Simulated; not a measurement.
Start from `[CH3][Ga]([F])[SiH3]` and change one atom or group to get `[F][Ga]([F])[SiH3]`.

PBE0-D4/def2-TZVP geometries, multiplicity 1.

Scalar relativity is left out up to krypton.

```csv
property,`[CH3][Ga]([F])[SiH3]`
HOMO energy (PBE0/def2-TZVPP) / eV,-7.69
HOMO–LUMO gap (B3LYP/def2-TZVPP) / eV,5.70
size of the dipole moment (ωB97M-V/def2-TZVPP) / D,2.46
LUMO energy (PBE0/def2-TZVPP) / eV,-1.53
LUMO energy (PBE/def2-TZVPP) / eV,-2.29
HOMO energy (PBE/def2-TZVPP) / eV,-6.53
```

**Question.** Give the same properties after the change, and the shifts. (Best estimate.)

**Answer.** Computed: 
```json
{"property": "HOMO energy (PBE0/def2-TZVPP) / eV", "`[F][Ga]([F])[SiH3]`": "-9.08", "shift": "-1.39"}
{"property": "HOMO–LUMO gap (B3LYP/def2-TZVPP) / eV", "`[F][Ga]([F])[SiH3]`": "6.87", "shift": "1.17"}
{"property": "size of the dipole moment (ωB97M-V/def2-TZVPP) / D", "`[F][Ga]([F])[SiH3]`": "3.59", "shift": "1.13"}
{"property": "LUMO energy (PBE0/def2-TZVPP) / eV", "`[F][Ga]([F])[SiH3]`": "-1.76", "shift": "-0.23"}
{"property": "LUMO energy (PBE/def2-TZVPP) / eV", "`[F][Ga]([F])[SiH3]`": "-2.51", "shift": "-0.22"}
{"property": "HOMO energy (PBE/def2-TZVPP) / eV", "`[F][Ga]([F])[SiH3]`": "-7.79", "shift": "-1.26"}
```

With PBE0 the HOMO falls by 1.39 eV and the LUMO falls by 0.23 eV, so the gap widens by about 1.16 eV. PBE moves the HOMO by -1.26 eV and ωB97M-V by -1.44 eV. Dipoles are sizes alone; their direction can turn.

B3LYP here is the variant with VWN-RPA as its local correlation; programs differ in this.

Positive LUMOs are unbound, so they and the gaps depend on the basis.

Wall-clock times of runs on species here (7 to 10 atoms): PBE0-D4/def2-TZVPP single point (2 runs), 1.6 to 3.2 s each; B97M-V/def2-TZVPP single point (2 runs), 4.1 to 9.5 s each; wB97M-V/def2-TZVPP single point (2 runs), 6 to 12 s each; PBE0-D4/def2-TZVP relaxation (2 runs), 14 to 19 s each; PBE0-D4/def2-TZVP vibrational analysis (2 runs), 49 s to 2.2 min each. They ran on 4 threads (processor not recorded). The program was a development build.
